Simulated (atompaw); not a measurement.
Pseudopotential generation for Pr (Z = 59): PAW (atompaw), PBE, scalar-relativistic.

Input for atompaw 4.2.0.5:

```
Pr 59
GGA-PBE scalarrelativistic loggrid 2001 logderivrange -5 5 251
6 6 5 4 0 0
6 1 0
5 2 0
4 3 3
0 0 0
c
c
c
c
v
v
c
c
c
v
v
c
c
v
v
3
3.00 2.95 2.15 1.75
n
n
y
1.35
n
y
3.1
n
custom rrkj gramschmidtortho besselshape
bessel
2.60
3.00
2.65
3.00
3.00
3.00
1.05
1.05
PWSCFOUT
UPFDX 0.0125d0 UPFXMIN -7.d0 UPFZMESH 59.d0
END
```

Command:

```bash
atompaw < Pr.input > Pr.log
```

Output (summary file):

```
[... start of the log left out ...]
         rc =    3.0171456802732606
        irc =         1514
   rc_shape =    2.9568349813652390
    rc_vloc =    2.1549742352889245
    rc_core =    1.7609554180038891
   Vloc: truncated form - Vps(r)=A.sin(qr)/r for r<rc
   Projector type: RRKJ pseudization + Gram-Schmidt ortho.
   Bessel compensation charge shape zeroed at   2.9568E+00

 Number of basis functions     8
 No.   n  nodes  l      Energy         Cp coeff         Occ
  1    5    4    0   -0.2868529E+01  0.1000000E+01  0.2000000E+01
  2    6    5    0   -0.2544926E+00  0.8093752E+00  0.2000000E+01
  3    5    3    1   -0.1578316E+01  0.1000000E+01  0.6000000E+01
  4    6    4    1   -0.9152561E-01  0.3692286E+01  0.0000000E+00
  5    5    2    2   -0.1487815E+00  0.1000000E+01  0.0000000E+00
  6  999    3    2    0.1350000E+01  0.1183388E+01  0.0000000E+00
  7    4    0    3   -0.9203786E-01  0.1000000E+01  0.3000000E+01
  8  999    1    3    0.3100000E+01  0.2099005E+00  0.0000000E+00

 Eigenvalues of overlap operator (in the basis of projectors):
    1       -3.07597047E-01
    2        3.84684106E-02
    3        8.61706518E-02
    4        1.93650266E-01
    5        5.78797464E+00
    6        1.07701549E+01
    7        4.18179588E+01
    8        5.85781118E+01

The overlap operator has at least one negative eigenvalue!
It might be not positive definite...
Program is stopping.
This probably means that your projectors are too similar
or that your PAW basis is incomplete.
Advice: try to change your input parameters (f.i. : reference energies).
```

The run stopped because the overlap operator built from these waves and projectors is not positive definite.

The run took about 64 s on one core of a shared server CPU.
